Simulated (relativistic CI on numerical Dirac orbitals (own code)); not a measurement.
Forbidden transitions in Fl70+

Method of calculation: Dirac-Coulomb-Breit CI, separate exchange-only KLI orbitals for each configuration, QED by a radiative potential, unscaled Slater integrals (own radial code, finite nucleus).

Configurations in the expansion (outside the closed core [Ar] 3d10): 4s2.4p6.4d8, 4s2.4p6.4d7.4f, 4s2.4p5.4d9, 4s2.4p5.4d8.4f, 4s.4p6.4d9, 4s.4p6.4d8.4f, 4s2.4p6.4d7.5s, 4s2.4p6.4d6.4f.5s, 4s2.4p6.4d7.5p, 4s2.4p5.4d8.5s, 4s2.4p6.4d7.5f, 4s2.4p6.4d6.5s.5p, 4p6.4d9.4f, 4s2.4p6.4d7.6p, 4s.4p6.4d8.5p, 4p6.4d9.5p, 4p6.4d10, 4p5.4d10.4f, 4p6.4d9.5s, 4p5.4d10.5s, 4p5.4d9.4f.5s. Double excitations out of closed p, d and f shells are left out; levels of such configurations are missing from the list, as are those of other unlisted configurations, and high levels can miss mixing partners.

| λ vac (Å) | Lower | Upper | Type | A (s⁻¹) | E lower (10³ cm⁻¹) | E upper (10³ cm⁻¹) |
| --- | --- | --- | --- | --- | --- | --- |
| 69.519 | 4s2.4p6.4d8 3P_1 [7] | 4s2.4p6.4d8 3P_0 [9] | M1 | 8.82e+07 | 1416.3 | 2854.7 |
| 70.643 | 4s2.4p6.4d8 3F_4 [1] | 4s2.4p6.4d8 1G_4 [6] | M1 | 1.35e+07 | 0.0 | 1415.6 |
| 72.286 | 4s2.4p6.4d7.4f 5I°_8 [27] | 4s2.4p6.4d7.4f 3I°_7 [100] | M1 | 9.74e+06 | 3549.0 | 4932.4 |
| 72.700 | 4s2.4p6.4d8 3F_3 [4] | 4s2.4p6.4d8 3F_2 [8] | M1 | 5.94e+07 | 1329.5 | 2705.0 |
| 72.931 | 4s2.4p6.4d7.4f 3I°_7 [28] | 4s2.4p6.4d7.4f 3I°_6 [104] | M1 | 2.64e+07 | 3576.0 | 4947.2 |
| 73.458 | 4s2.4p6.4d8 1D_2 [2] | 4s2.4p6.4d8 3P_1 [7] | M1 | 2.44e+07 | 54.9 | 1416.3 |
| 73.726 | 4s2.4p6.4d7.4f 3I°_7 [28] | 4s2.4p6.4d7.4f 3I°_7 [100] | M1 | 1.65e+07 | 3576.0 | 4932.4 |
| 74.271 | 4s2.4p6.4d7.4f 5I°_8 [27] | 4s2.4p6.4d7.4f 5I°_8 [93] | M1 | 2.76e+07 | 3549.0 | 4895.4 |
| 74.506 | 4s2.4p6.4d7.4f 3H°_6 [14] | 4s2.4p6.4d7.4f 3K°_6 [60] | M1 | 1.67e+07 | 3152.1 | 4494.3 |
| 74.671 | 4s2.4p6.4d7.4f 3I°_7 [16] | 4s2.4p6.4d7.4f 3K°_6 [60] | M1 | 8.38e+06 | 3155.1 | 4494.3 |
| 74.980 | 4s2.4p6.4d8 1D_2 [2] | 4s2.4p6.4d8 3P_2 [5] | M1 | 3.04e+07 | 54.9 | 1388.6 |
| 75.040 | 4s2.4p6.4d7.4f 5I°_8 [27] | 4s2.4p6.4d7.4f 5I°_7 [91] | M1 | 3.86e+07 | 3549.0 | 4881.6 |
| 75.179 | 4s2.4p6.4d7.4f 3I°_7 [16] | 4s2.4p6.4d7.4f 3L°_7 [58] | M1 | 2.56e+07 | 3155.1 | 4485.2 |
| 75.218 | 4s2.4p6.4d8 3F_4 [1] | 4s2.4p6.4d8 3F_3 [4] | M1 | 4.93e+07 | 0.0 | 1329.5 |
| 75.967 | 4s2.4p6.4d8 3P_2 [5] | 4s2.4p6.4d8 3F_2 [8] | M1 | 1.80e+07 | 1388.6 | 2705.0 |
| 75.987 | 4s2.4p6.4d7.4f 3H°_6 [14] | 4s2.4p6.4d7.4f 5I°_6 [53] | M1 | 1.02e+07 | 3152.1 | 4468.1 |
| 76.159 | 4s2.4p6.4d7.4f 3I°_7 [16] | 4s2.4p6.4d7.4f 5I°_6 [53] | M1 | 3.79e+07 | 3155.1 | 4468.1 |
| 76.593 | 4s2.4p6.4d7.4f 3I°_7 [28] | 4s2.4p6.4d7.4f 5I°_7 [91] | M1 | 1.07e+07 | 3576.0 | 4881.6 |
| 77.381 | 4s2.4p6.4d7.4f 3H°_6 [26] | 4s2.4p6.4d7.4f 5G°_6 [87] | M1 | 1.47e+07 | 3538.0 | 4830.3 |
| 79.727 | 4s2.4p6.4d7.4f 3I°_7 [28] | 4s2.4p6.4d7.4f 5G°_6 [87] | M1 | 1.46e+07 | 3576.0 | 4830.3 |

Terms are leading LS components. Brackets give the number of a level in order of energy, since labels repeat. The list gives strong lines, with weight on those to low levels, among the lowest 400 of 2840 levels, so that lines to higher ones, which can be the strongest, are missing. Levels whose partners in the same complex of configurations lie outside the list can be far off, and so can their lines. Rates are taken at the computed energies, electric ones in the length gauge.

At this charge energies of transitions that change n are usually good to better than 1 %, and those within a shell (Δn = 0) to a few per cent.

LS names give the leading component of a level, which can be under half, so a name can repeat, a term be missing and a line seem to break the LS rules.

The run behind this took 2.1 s on one thread of Intel Xeon 6975P-C (Granite Rapids). The host was shared with other jobs, which can slow a run.
